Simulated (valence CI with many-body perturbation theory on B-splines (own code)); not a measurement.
## Mc109+: E2, M1, M2 decay

Level of theory: configuration interaction combined with many-body perturbation theory (CI+MBPT): four valence electrons over a frozen Dirac-Fock core [He], a basis of 11 s, 11 p, 10 d, 8 f, 5 g, 2 h functions for each j, with the one-electron correlation potential Σ1 (screened to all orders), the two-electron term Σ2, the three-electron term Σ3, Breit, model QED; selected single and double excitations, second order for the rest, scaled by the run's own slope (own B-spline code, finite nucleus).

The last digits are not significant, and no measured levels were compared; by estimate large intervals hold to a few tenths of a per cent, small ones and those within an open d or f shell to about a per cent. Among the levels kept, up to 2000 cm⁻¹ of a level comes from second order outside the variational space, and about a tenth of that is noise between levels of different J, which matters for small intervals. The start configuration was taken from a lighter ion of the sequence.

Lines 1 to 38 of 38 in falling wavelength, among levels below 3421.0 Ry, chosen from the decays that carry over 1 % of a level's rate. Wavelengths and rates use the calculated energies. Electric multipoles are in the length gauge, E1 and E2 with the static RPA response of the core. Weak lines are less certain than strong ones. Lines between different terms over intervals too small for the method are left out, as are lines whose strength nearly cancels. The highest levels of a list are the least certain.

Levels are named by their leading jj configuration (3d3/2^4 stands for four electrons in 3d with j = 3/2), which in mixed levels can hold well under half, so a name can repeat and another be missing. Letters in brackets count levels of one name in rising energy.

```
λ vac (nm)                       Upper                   Lower  Type   A (s⁻¹)  Branch %
   0.09761      (2s 2p1/2^2 4d3/2) J=1     (2s 2p1/2^2 3s) J=1    E2  1.38e+13       1.1
   0.09593      (2s^2 2p1/2 4f5/2) J=3  (2s^2 2p1/2 3p1/2) J=1    E2  2.81e+13       1.3
   0.09486  (2s 2p1/2 2p3/2^2) J=2 [a]  (2s 2p1/2^2 2p3/2) J=2    M1  1.27e+13       2.8
   0.09482      (2s^2 2p1/2 2p3/2) J=1      (2s^2 2p1/2^2) J=0    M1  1.09e+13     100.0
   0.09477      (2s^2 2p1/2 2p3/2) J=2      (2s^2 2p1/2^2) J=0    E2  4.58e+11     100.0
   0.09369          (2s^2 2p3/2^2) J=2  (2s^2 2p1/2 2p3/2) J=2    M1  8.37e+12      19.6
   0.09369          (2s^2 2p3/2^2) J=2  (2s^2 2p1/2 2p3/2) J=2    E2  8.35e+11       2.0
   0.09364          (2s^2 2p3/2^2) J=2  (2s^2 2p1/2 2p3/2) J=1    M1  8.30e+12      19.4
   0.09280          (2s^2 2p3/2^2) J=0  (2s^2 2p1/2 2p3/2) J=2    E2  1.24e+12       2.8
   0.09275          (2s^2 2p3/2^2) J=0  (2s^2 2p1/2 2p3/2) J=1    M1  1.70e+13      38.8
   0.09127      (2s 2p1/2^2 2p3/2) J=2      (2s^2 2p1/2^2) J=0    M2  1.31e+11      76.1
   0.06190      (2s 2p1/2^2 3p1/2) J=0  (2s 2p1/2^2 2p3/2) J=1    M1  6.94e+12      13.2
   0.06142      (2s^2 2p1/2 3p1/2) J=1  (2s^2 2p1/2 2p3/2) J=2    E2  1.57e+13      38.0
   0.06142      (2s^2 2p1/2 3p1/2) J=1  (2s^2 2p1/2 2p3/2) J=2    M1  5.91e+12      14.3
   0.06140      (2s^2 2p1/2 3p1/2) J=1  (2s^2 2p1/2 2p3/2) J=1    E2  1.57e+13      38.0
   0.06140      (2s^2 2p1/2 3p1/2) J=1  (2s^2 2p1/2 2p3/2) J=1    M1  1.19e+12       2.9
   0.06137      (2s 2p1/2^2 3p1/2) J=0  (2s 2p1/2^2 2p3/2) J=2    E2  3.15e+13      59.8
   0.06101      (2s^2 2p1/2 3p1/2) J=0  (2s^2 2p1/2 2p3/2) J=2    E2  3.12e+13      26.0
   0.06099      (2s^2 2p1/2 3p1/2) J=0  (2s^2 2p1/2 2p3/2) J=1    M1  6.78e+12       5.7
   0.05185      (2s 2p1/2^2 3p3/2) J=2  (2s 2p1/2^2 2p3/2) J=1    E2  6.27e+12       2.5
   0.05148      (2s 2p1/2^2 3p3/2) J=2  (2s 2p1/2^2 2p3/2) J=2    E2  1.51e+13       6.0
   0.05144      (2s^2 2p1/2 3p3/2) J=2  (2s^2 2p1/2 2p3/2) J=2    E2  1.51e+13       5.8
   0.05143      (2s^2 2p1/2 3p3/2) J=1  (2s^2 2p1/2 2p3/2) J=2    E2  1.08e+13       4.4
   0.05143      (2s^2 2p1/2 3p3/2) J=2  (2s^2 2p1/2 2p3/2) J=1    E2  6.51e+12       2.5
   0.05142      (2s^2 2p1/2 3p3/2) J=1  (2s^2 2p1/2 2p3/2) J=1    E2  1.09e+13       4.4
   0.03792      (2s 2p1/2^2 4p3/2) J=2  (2s 2p1/2^2 2p3/2) J=2    E2  5.90e+12       2.3
   0.03789      (2s^2 2p1/2 4p3/2) J=1  (2s^2 2p1/2 2p3/2) J=2    E2  4.26e+12       1.7
   0.03789      (2s^2 2p1/2 4p3/2) J=2  (2s^2 2p1/2 2p3/2) J=2    E2  5.94e+12       2.3
   0.03788      (2s^2 2p1/2 4p3/2) J=1  (2s^2 2p1/2 2p3/2) J=1    E2  4.15e+12       1.6
   0.03728      (2s^2 2p1/2 4f7/2) J=4  (2s^2 2p1/2 2p3/2) J=2    E2  9.43e+13       4.5
   0.03727      (2s^2 2p1/2 4f7/2) J=3  (2s^2 2p1/2 2p3/2) J=1    E2  8.17e+13       3.9
   0.03334      (2s^2 2p1/2 3p3/2) J=2      (2s^2 2p1/2^2) J=0    E2  2.12e+13       8.2
   0.03334      (2s^2 2p1/2 3p3/2) J=1      (2s^2 2p1/2^2) J=0    M1  7.35e+12       3.0
   0.03281      (2s 2p1/2^2 3d3/2) J=2      (2s^2 2p1/2^2) J=0    E2  2.02e+14      10.3
   0.03215      (2s 2p1/2^2 3d5/2) J=2      (2s^2 2p1/2^2) J=0    E2  3.22e+14       3.3
   0.02707      (2s^2 2p1/2 4p3/2) J=2      (2s^2 2p1/2^2) J=0    E2  1.03e+13       4.0
   0.02684      (2s^2 2p1/2 4f5/2) J=2      (2s^2 2p1/2^2) J=0    E2  8.12e+13       3.5
   0.02676      (2s 2p1/2^2 4d3/2) J=2      (2s^2 2p1/2^2) J=0    E2  5.43e+13       4.1
```

Time and hardware: a run of the calculation behind this needed 1.8 min of wall time on one thread of Arm Neoverse V2. The host was shared with other jobs, which can slow a run.
